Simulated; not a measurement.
The same β-hydride elimination along the group B, Ga, In.

Isolated molecules relaxed with PBE0-D4/def2-TZVP; ΔE leaves out vibrations. CCSD(T)/CBS is the MP2 limit (def2-TZVPP, def2-QZVPP) plus CCSD(T) − MP2 in def2-TZVPP, frozen cores. This one scheme is used for every species. Functionals use def2-TZVPP. Elements past krypton have def2 core potentials. For Ga, In outer-core shells are correlated without core-valence functions, which leaves a few kJ/mol of doubt a bond. Scalar relativity is left out up to krypton. One conformer a species, not always the lowest.

| reaction | RPA@PBE/def2-TZVPP (kJ/mol) | PBE-D4 (kJ/mol) | r2SCAN-D4 (kJ/mol) | MP2/CBS(def2) (kJ/mol) | CCSD(T)/CBS(def2) (kJ/mol) |
| --- | --- | --- | --- | --- | --- |
| `CBNC` → `BC` + `C=N` | 257 | 287 | 288 | 289 | 277 |
| `C[NH][GaH][CH3]` → `[CH3][GaH2]` + `C=N` | 166 | 184 | 188 | 201 | 185 |
| `C[NH][InH][CH3]` → `[CH3][InH2]` + `C=N` | 131 | 149 | 151 | 170 | 152 |

Largest T1 diagnostic: 0.015, for `C[NH][InH][CH3]`.

Wall-clock times of runs on species here (5 to 12 atoms): PBE-D4/def2-TZVPP single point (7 runs), 1.2 to 3.6 s each; PBE0-D4/def2-TZVP vibrational analysis (7 runs), 11 s to 3.2 min each. They ran on 2 to 4 threads of AMD EPYC 7B13 or Intel Xeon Platinum 8375C (where recorded). Some hosts were shared, and the program was a development build.
